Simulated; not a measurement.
Input file:

```yaml
crystal:
  periodic: [false, false, false]
  atoms:
    - { symbol: C, position_ang: [-1.3379, 1.5728, -0.4613] }
    - { symbol: Al, position_ang: [-0.7368, -0.0349, 0.4276] }
    - { symbol: C, position_ang: [1.1997, -0.4426, 0.4419] }
    - { symbol: "N", position_ang: [1.6102, -1.7006, -0.2035] }
    - { symbol: H, position_ang: [-2.0794, 1.3332, -1.3097] }
    - { symbol: H, position_ang: [-1.917, 2.2716, 0.2618] }
    - { symbol: H, position_ang: [-0.4967, 2.1769, -0.8885] }
    - { symbol: H, position_ang: [-1.7299, -1.0139, 1.1135] }
    - { symbol: H, position_ang: [1.778, 0.3945, -0.0165] }
    - { symbol: H, position_ang: [1.5748, -0.482, 1.5355] }
    - { symbol: H, position_ang: [2.66312, -1.67593, -0.20716] }
    - { symbol: H, position_ang: [1.3521, -1.56322, -1.24943] }
basis:
  gaussian: { orbitals: STO-3G }
hamiltonian:
  xc: r2scan
relax:
  f_tol: 0.015
  max_steps: 40
output:
  orbitals: {}
```

Launched with:

```bash
$ dft run input.yaml --threads 1 --pin off --max-ram 2048MiB --backend cpu --events-out ev --progress --plain --runs-dir out
```

Hardware: 1 thread of Intel(R) Xeon(R) Processor @ 2.70GHz, on a shared host.

**Question.** Roughly how long does this run take, and how much memory?

**Answer.** 96 s, with a peak of 0.15 GiB, for 30 ionic steps.
